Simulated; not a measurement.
Results of a calculation; reference values are marked as such.
All-electron atom: P VI in [He] 2s1 2p6 3s1 (not the ground configuration).

Code: a radial shooting solver on a logarithmic mesh with Libxc functionals. Model: non-relativistic Kohn-Sham, AM05, spin-polarised, spherical densities, point nucleus; open shells are filled with parallel spins first.

Energy parts (eV):
total: -8897.309
kinetic: 8882.714
electron-nucleus: -20285.787
Hartree: 3027.787
exchange-correlation: -522.023

Orbitals (lengths in bohr, moments of r in powers of bohr; <r^-3> diverges for s and p1/2; r(90%) holds 90 % of the orbital's charge):
orbital	occ.	eigenvalue (eV)	<r>	<r^-3>	r(90%)
1s up	1	-2180.824	0.1041	-	0.186
1s down	1	-2178.328	0.1041	-	0.186
2s up	1	-269.5901	0.5075	-	0.792
2s down	0	-265.4513	0.5086	-	0.794
2p up	3	-222.7974	0.4648	67.26	0.769
2p down	3	-218.9570	0.4653	67.38	0.771
3s up	1	-78.7980	1.462	-	2.13
3s down	0	-75.0839	1.482	-	2.18

The highest occupied level is 3s up at -78.798 eV. The configuration is held as typed, so some empty levels lie below it. Summed over all electrons, <r^2> = 4.372 bohr^2, which gives a Langevin (diamagnetic) susceptibility term of -3.46 x 10^-6 cm^3/mol. Virial ratio -V/T = 2.00164.

Run on one thread of a shared host, so times are rough (Arm Neoverse V2): 0.08 s of CPU time, 0.08 s wall, 15 iterations on 2476 mesh points.
